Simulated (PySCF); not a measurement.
Here is a job for PySCF.
```python
from pyscf import gto, scf, dft

mol = gto.M(
    atom='''
Cl   -0.000000   -0.000000   -0.980432
Cl    0.000000    0.000000    0.980432
''',
    basis='def2-sv(p)',
    charge=1,
    spin=1,
    verbose=3,
)

mf = dft.UKS(mol)
mf.xc = 'pbe0'
mf.kernel()
mf.analyze()
```

Q: What is the computed number of basis functions (PBE0/def2-SV(P) (PySCF))?

A: 36

Q: Estimate the <S^2> that PBE0/def2-SV(P) returns for this input.

A: 0.752

Q: What is the nuclear repulsion energy at this geometry?

A: 77.9923 Eh

The <S^2> belongs to the state on which the SCF converged, which isn't shown to be the lowest. The nuclear repulsion depends only on the geometry and the nuclear charges.
